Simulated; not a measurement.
Here is a job for the program.
Input:
```yaml
crystal:
  periodic: [false, false, false]
  atoms:
    - {symbol: O, position_ang: [-1.14257544, -0.76938954, -0.03182750]}
    - {symbol: B, position_ang: [-0.00770897, -0.03931797, -0.00346985]}
    - {symbol: O, position_ang: [-0.11414081, 1.32224772, 0.13027114]}
    - {symbol: O, position_ang: [1.17041255, -0.70476858, -0.10979414]}
    - {symbol: H, position_ang: [-1.93446708, -0.23864193, 0.04760011]}
    - {symbol: H, position_ang: [0.69661442, 1.82756308, 0.14897985]}
    - {symbol: H, position_ang: [1.96682712, -0.17704808, -0.08842676]}
basis:
  gaussian:
    orbitals: pcseg-0.json
magnetization: {spin_polarized: false}
correlation: {method: mp2}
```
The basis file holds pcseg-0 in the JSON format of the Basis Set Exchange.

**Question.** What does this run give for the total energy, MP2 correlation energy, number of basis functions?

**Answer.** 
| Quantity | Result |
|---|---|
| total energy | -250.8391 Eh |
| MP2 correlation energy | -0.4104 Eh |
| number of basis functions | 42 |
